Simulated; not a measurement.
Reactions of CH₃FOZn, SMILES `O[CH2][Zn][F]`.

Computed with an electronic-structure code on PBE0-D4/def2-TZVP structures; ΔE is electronic, products minus reactants. CBS: MP2 limit from def2 TZ/QZ plus the TZ coupled-cluster correction, frozen cores. This one scheme is used for every species. DFT in def2-TZVPP. For Ge outer-core shells are correlated without core-valence functions, which leaves a few kJ/mol of doubt a bond. Scalar relativity is left out up to krypton. Each species was taken in one conformer, which may not be the lowest. Close contacts that the SMILES don't draw, and that count in the energies: O···B 1.68 Å in `BCO`.

| reaction | CCSD(T)/CBS(def2) (kcal/mol) |
| --- | --- |
| `O[CH2][Zn][F]` + `OB(O)O` → `OB(O)[O][Zn][F]` + CH₃OH | -14.9 |
| `O[CH2][Zn][F]` + `CC(C)(C)O` → `CC(C)(C)[O][Zn][F]` + CH₃OH | -14.9 |
| `O[CH2][Zn][F]` + H₂ → `O[CH2][ZnH]` + H–F | 17.5 |
| `O[CH2][Zn][F]` + `[BH2][AlH2]` → `[F][ZnH]` + `OC[BH][AlH2]` | ? |
| `O[CH2][Zn][F]` + `BCO` → `BCOCO` + `[F][ZnH]` | -2.2 |
| `O[CH2][Zn][F]` + `O[SiH3]` → `OCO[SiH3]` + `[F][ZnH]` | 3.6 |
| `O[CH2][Zn][F]` → `C[O][Zn][F]` | -12.6 |
| `O[CH2][Zn][F]` + CH₄ → `[CH3][Zn][CH2]O` + H–F | ? |
| `O[CH2][Zn][F]` + `[CH2]1[SiH2][GeH2]1` → `[F][Zn][GeH]1[CH2][SiH2]1` + CH₃OH | ? |
| `O[CH2][Zn][F]` + CH₄ → `[CH3][Zn][F]` + CH₃OH | -5.5 |

**Question.** Fill in the missing values. (An estimate is asked.)

**Answer.** The program gave: `O[CH2][Zn][F]` + `[BH2][AlH2]` → `[F][ZnH]` + `OC[BH][AlH2]`: -9.5 kcal/mol; `O[CH2][Zn][F]` + CH₄ → `[CH3][Zn][CH2]O` + H–F: +26.0 kcal/mol; `O[CH2][Zn][F]` + `[CH2]1[SiH2][GeH2]1` → `[F][Zn][GeH]1[CH2][SiH2]1` + CH₃OH: -27.0 kcal/mol.

Largest T1 diagnostic: 0.018, for `[F][ZnH]`.

Wall times of runs on species here (2 to 16 atoms): PBE0-D4/def2-TZVPP single point (22 runs), 0.05 to 9.6 s each on 2 to 4 threads, plus one NVIDIA H100 GPU for 2 of the runs; PBE0-D4/def2-TZVP vibrational analysis (17 runs), 0.15 s to 4.9 min each on 2 to 4 threads, plus one NVIDIA H100 GPU for 2 of the runs. They ran on various AMD EPYC, Arm Neoverse and Intel Xeon processors (where recorded). Some hosts and some GPUs were shared, and the program was a development build.
